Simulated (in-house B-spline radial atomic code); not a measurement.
Whole-atom quantities along the 39-electron series, configuration 1s2 2s2 2p6 3s2 3p6 3d10 4s2 4p6 4d3/2(3). Breit and QED terms are first order and not part of the total energy; the density at the nucleus is averaged over the nuclear charge. Computed with a radial B-spline atomic code at the basis-set limit: Dirac-Hartree-Fock, jj configuration that fills j = l - 1/2 first, finite nuclei.

```tsv
ion	Z	E/Z² (Eh)	Σ<r²> (bohr²)	n(0)/Z³ (bohr⁻³)	Lamb diamagnetic shielding (ppm)	repulsion over attraction	Breit energy (eV)	self-energy (eV)	vacuum polarisation (eV)
Ir38+	77	-2.8642	2.6614	3.6402	9244.7	0.091182	520.18	445.22	-83.778
Pt39+	78	-2.8776	2.5631	3.789	9417.69	0.089939	543.79	468.32	-89.412
Au40+	79	-2.891	2.4698	3.9498	9592.94	0.088717	568.18	492.43	-95.403
Hg41+	80	-2.9044	2.3814	4.1141	9770.49	0.087516	593.37	517.61	-101.76
Tl42+	81	-2.9178	2.2974	4.2927	9950.49	0.086333	619.39	543.91	-108.52
Pb43+	82	-2.9312	2.2175	4.4764	10133	0.08517	646.26	571.37	-115.69
Bi44+	83	-2.9446	2.1415	4.6723	10318.1	0.084025	674	600.03	-123.32
Po45+	84	-2.958	2.0691	4.8704	10505.9	0.082898	702.62	629.96	-131.41
At46+	85	-2.9715	2.0001	5.1073	10696.8	0.081786	732.17	661.19	-140.06
Rn47+	86	-2.9849	1.9343	5.2785	10890.1	0.080695	762.62	693.76	-149.1
Fr48+	87	-2.9985	1.8715	5.5274	11086.9	0.079616	794.07	727.78	-158.84
Ra49+	88	-3.0121	1.8115	5.7798	11286.9	0.078552	826.51	763.31	-169.18
Ac50+	89	-3.0258	1.7541	6.0899	11490.7	0.0775	860	800.44	-180.28
Th51+	90	-3.0395	1.6992	6.3223	11697.2	0.076467	894.48	839.21	-191.86
Pa52+	91	-3.0534	1.6466	6.6919	11908.6	0.07544	930.12	879.75	-204.5
U53+	92	-3.0672	1.5963	6.9233	12122.3	0.074435	966.77	922.09	-217.52
Np54+	93	-3.0813	1.548	7.3592	12341.9	0.073431	1004.7	966.45	-231.93
Pu55+	94	-3.0954	1.5017	7.6222	12563.7	0.072451	1043.67	1012.82	-246.68
Am56+	95	-3.1097	1.4572	8.0117	12791.2	0.071475	1083.94	1061.36	-262.74
Cm57+	96	-3.1242	1.4145	8.5161	13024.3	0.070504	1125.54	1112.13	-280.16
```

(1) With what power of Z does the column «Σ<r²> (bohr²)» change over this range?

## Answers

(1) A fit of the logarithm of its size against log Z from Z = 77 to 96 has slope -2.86. Unscreened non-relativistic hydrogenic orbitals would give -2.

Run times: 20 timed runs behind this took 0.33 to 0.58 s of wall time each (median 0.53 s), on one thread (processor not recorded).
